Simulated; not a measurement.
Values are calculated unless marked as measured or tabulated.
Polarisability of the berkelium ion Bk6+, [Rn] 5f5, at imaginary frequency. Level of theory: scalar-relativistic Kohn-Sham, LDA (Slater exchange, VWN5 correlation), spin-polarised, spherical densities, finite nucleus; open shells are filled with parallel spins first (spin-orbit coupling, left out, can overturn this in heavy ions); Fermi nuclear charge, rms radius 5.82 fm (estimated from 0.836 A^(1/3) + 0.57 fm) (a radial shooting solver on a logarithmic mesh with Libxc functionals). Response by self-consistent Sternheimer equations with the Hartree and adiabatic LDA kernel, the relativistic mass of each level held fixed and spin-orbit coupling left out.

w (hartree),alpha1(iw) (bohr^3)
0.00266,4.202
0.0143,4.201
0.0360,4.200
0.0697,4.194
0.118,4.179
0.186,4.147
0.280,4.081
0.413,3.951
0.605,3.709
0.892,3.290
1.35,2.647
2.12,1.835
3.59,1.035
6.94,0.4278
17.5,0.1017

Static values: alpha1 = 4.202 bohr^3 (0.6226 angstrom^3; uncoupled 7.653). C6 = 25.02, triple-dipole C9 = 74.52 atomic units. One-pole (London) frequency 4 C6 / (3 alpha1^2) = 1.890 hartree, against 3.104 for minus the highest occupied eigenvalue.

Timing: the calculation behind this took 1.7 s of wall time on one thread (processor not recorded).
